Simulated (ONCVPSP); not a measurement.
# thulium: ONCV pseudisation with PBE, scalar-relativistic reference atom.

ONCVPSP 4.0.1 input, shortened (lines: element, Z, core and valence counts, functional; n l f; lmax; l rc ep ncon nbas qcut; lloc lpopt rc5 dvloc0; l nproj debl; icmod fcfact rcfact), PBE, scalar-relativistic:

```
  Tm 69.00   11    2        4      upf
    1    0    2.00
    2    0    2.00
    2    1    6.00
    3    0    2.00
    3    1    6.00
    3    2   10.00
    4    0    2.00
    4    1    6.00
    4    2   10.00
    5    0    2.00
    5    1    6.00
    4    3   13.00
    6    0    2.00
    3
    0    2.60    0.00    4    7    2.50
    1    2.50    0.26    5    9    4.00
    2    2.70    0.26    4    7    3.60
    3    0.90    0.00    4    8   21.60
    4    4    0.80    2.00
    0    1    3.00
    1    2    1.40
    2    1    2.50
    3    2    3.20
    0    0.00    0.00
```

All-electron outer shells of the reference configuration (PBE, scalar-relativistic, ld1.x):

```csv
shell,level (eV),outermost node (bohr),outermost maximum (bohr)
6s,-3.87,1.49,3.33
4f,-3.09,–,0.50
```

Q: Does the generator finish with these settings?

A: No. ONCVPSP 4.0.1 stopped with "optimize: ERROR ps0norm > uunorm, code will stop": the continuity conditions at rc already need more norm inside rc than the all-electron wave has, so norm conservation cannot be met. It happened in the s channel.

Run time: the ONCVPSP run behind this lasted 0.35 s of wall time on one thread (processor not recorded).
